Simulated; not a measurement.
Task: Excited configurations of Md: one electron is placed in a higher orbital outside [Rn] 5f13 7s1. The ground configuration is [Rn] 5f13 7s2. All-electron calculation, Dirac Kohn-Sham, PBE, spin-unpolarised, spherical densities, finite nucleus; open shells are shared between the two j in proportion to 2j + 1; Fermi nuclear charge, rms radius 5.89 fm (estimated from 0.836 A^(1/3) + 0.57 fm). Program: a radial shooting solver on a logarithmic mesh with Libxc functionals. Excitation = E - E(ground); binding = E(ion) - E, where the ion is the core of charge +1; n* = 1/sqrt(2 binding) in atomic units, and the quantum defect is n - n*. Eigenvalue and <r> are those of j = l + 1/2.

outer orbital  excitation (eV)  binding (eV)     n*  quantum defect  eigenvalue (eV)  <r> (bohr)
6d                       3.654         3.162  2.074           3.926           -0.583       4.868
6f                       5.895         0.922  3.842           2.158           -0.430       17.03
7p                       3.369         3.447  1.987           5.013           -1.468       6.156
7f                       6.174         0.642  4.603           2.397           -0.367       28.75

Estimate the row for 7d.

Result: excitation (eV) 5.397; binding (eV) 1.420; n* 3.096; quantum defect 3.904; eigenvalue (eV) -0.698; <r> (bohr) 12.37. The Delta-SCF ionisation energy is 6.817 eV (NIST Atomic Spectra Database: 6.6 eV, semi-empirical). Self-interaction in the functional shifts the binding energies and quantum defects, so they are the method's values and not measured ones. Spin polarisation and multiplet splitting are left out, so open shells lie too high by an amount that depends on their filling. Sharing an open shell by 2j + 1 raises it above the true ground level by a part of the spin-orbit splitting, which enters the differences from NIST.

Beside tabulated values, note that spin-unpolarised runs miss the spin-polarisation part of the exchange energy of open shells.

Run times: 7 timed runs behind this took 0.19 to 0.28 s of wall time each (median 0.22 s), on one thread (processor not recorded).
